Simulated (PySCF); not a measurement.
Species: perfluorododecahedrane C20F20, charge 0, multiplicity 1, gas phase. Level: B3LYP-D3(BJ)/def2-SVP // PBE-D3(BJ)/def2-SVP (PySCF). B3LYP has the VWN-RPA correlation part, as in Gaussian. The geometry has Ih symmetry (within 0.05 Å) and had no frequency check at the DFT level, so a distortion to lower symmetry isn't ruled out. 1 Ha = 27.2114 eV.

```csv
state (all at the geometry of the parent),total energy (Ha)
"parent, N electrons",-2756.78807
N − 1 electrons,-2756.36654
N + 1 electrons,-2756.88323
```

Problem. Work out the vertical ionisation energy, the vertical electron affinity, and from them the chemical potential μ = −(IE + EA)/2, the hardness η = IE − EA and the electrophilicity μ²/(2η).

Solution. IE = E(N − 1) − E(N) = 0.42153 Ha = 11.47 eV. EA = E(N) − E(N + 1) = 0.09516 Ha = 2.59 eV. Both are measured against an electron at rest far away. Fundamental gap IE − EA = 8.88 eV. The basis has no diffuse functions, which puts the anion too high, so the affinity is too small and the gap too large. μ = −(11.47 + 2.59)/2 = -7.03 eV. η = 8.88 eV. μ²/(2η) = 2.78 eV.
